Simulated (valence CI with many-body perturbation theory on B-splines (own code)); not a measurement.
**E1 transitions of Sg⁴¹⁺**

Method: valence CI with perturbative core correlation (CI+MBPT): five valence electrons over a frozen Dirac-Fock core [Kr] 4d10 4f14, radial functions for each j: 11 s, 11 p, 10 d, 8 f, 5 g, 2 h, with the one-electron correlation potential Σ1, the two-electron term Σ2, the three-electron term Σ3, Breit, model QED; selected CI, second order for the rest, scaled by the run's own slope (own B-spline code, finite nucleus).

No measured spectrum was set against this ion. As an estimate, large intervals hold to a few tenths of a per cent, small ones and those within an open d or f shell to about a per cent. The list stops below the first excitations out of the core. The start configuration was taken from a lighter ion of the sequence.

Lines 1 to 17 of 17 in falling wavelength, among levels below 312.95 eV, chosen from the strongest by gf and those to the six lowest levels. Wavelengths and rates use the calculated energies. Electric multipoles are in the length gauge, E1 and E2 with the static RPA response of the core. Weak lines are less certain than strong ones. Lines between different terms over intervals too small for the method are left out, as are lines whose strength nearly cancels. The highest levels of a list are the least certain.

Levels are named by their leading jj configuration (3d3/2^4 stands for four electrons in 3d with j = 3/2), which in mixed levels can hold well under half, so a name can repeat and another be missing.

| λ vac (Å) | Upper | Lower | A (s⁻¹) | S (a.u.) with core polarisation | S without |
| --- | --- | --- | --- | --- | --- |
| 2638 | (5s^2 5p1/2^2 5d5/2) J=5/2 | (5s^2 5p1/2 5p3/2^2) J=5/2 | 4.35e+03 | 2.37e-04 | 2.81e-04 |
| 1410 | (5s^2 5p1/2^2 5d5/2) J=5/2 | (5s^2 5p1/2 5p3/2^2) J=3/2 | 1.08e+04 | 9.00e-05 | 1.08e-04 |
| 434.6 | (5s^2 5p1/2 5p3/2^2) J=3/2 | (5s^2 5p1/2^2 5d3/2) J=3/2 | 1.07e+04 | 1.73e-06 | 2.36e-06 |
| 380.1 | (5s^2 5p1/2 5p3/2^2) J=5/2 | (5s^2 5p1/2^2 5d3/2) J=3/2 | 1.19e+06 | 1.93e-04 | 2.31e-04 |
| 324.8 | (5s^2 5p1/2 5p3/2^2) J=1/2 | (5s^2 5p1/2^2 5d3/2) J=3/2 | 4.81e+05 | 1.63e-05 | 1.72e-05 |
| 131.1 | (5s 5p1/2^2 5p3/2^2) J=5/2 | (5s^2 5p1/2 5p3/2^2) J=5/2 | 1.46e+10 | 9.74e-02 | 1.14e-01 |
| 125.6 | (5s 5p1/2^2 5p3/2^2) J=5/2 | (5s^2 5p1/2 5p3/2^2) J=3/2 | 1.98e+10 | 1.16e-01 | 1.36e-01 |
| 122.7 | (5s 5p1/2^2 5p3/2^2) J=1/2 | (5s^2 5p1/2 5p3/2^2) J=1/2 | 4.48e+10 | 8.17e-02 | 9.53e-02 |
| 121.6 | (5s 5p1/2^2 5p3/2^2) J=3/2 | (5s^2 5p1/2 5p3/2^2) J=1/2 | 4.03e+07 | 1.43e-04 | 1.57e-04 |
| 115.3 | (5s 5p1/2^2 5p3/2^2) J=3/2 | (5s^2 5p1/2 5p3/2^2) J=5/2 | 5.29e+10 | 1.60e-01 | 1.86e-01 |
| 112.0 | (5s 5p1/2^2 5p3/2^2) J=1/2 | (5s^2 5p1/2 5p3/2^2) J=3/2 | 2.11e+08 | 2.93e-04 | 3.25e-04 |
| 111.1 | (5s 5p1/2^2 5p3/2^2) J=3/2 | (5s^2 5p1/2 5p3/2^2) J=3/2 | 1.61e+10 | 4.35e-02 | 5.05e-02 |
| 82.83 | (5s^2 5p1/2^2 5d3/2) J=3/2 | (5s^2 5p1/2^2 5p3/2) J=3/2 | 4.47e+10 | 5.01e-02 | 5.63e-02 |
| 66.30 | (5s^2 5p1/2^2 5d5/2) J=5/2 | (5s^2 5p1/2^2 5p3/2) J=3/2 | 5.74e+11 | 4.96e-01 | 5.56e-01 |
| 44.78 | (5s 5p1/2^2 5p3/2^2) J=5/2 | (5s^2 5p1/2^2 5p3/2) J=3/2 | 4.40e+11 | 1.17e-01 | 1.34e-01 |
| 42.92 | (5s 5p1/2^2 5p3/2^2) J=1/2 | (5s^2 5p1/2^2 5p3/2) J=3/2 | 1.03e+12 | 8.06e-02 | 9.24e-02 |
| 42.78 | (5s 5p1/2^2 5p3/2^2) J=3/2 | (5s^2 5p1/2^2 5p3/2) J=3/2 | 2.12e+12 | 3.28e-01 | 3.75e-01 |

Cost: a run of the calculation behind this took 2.2 min (wall time) on one thread of Arm Neoverse V1. The host was shared, so the time is rough.
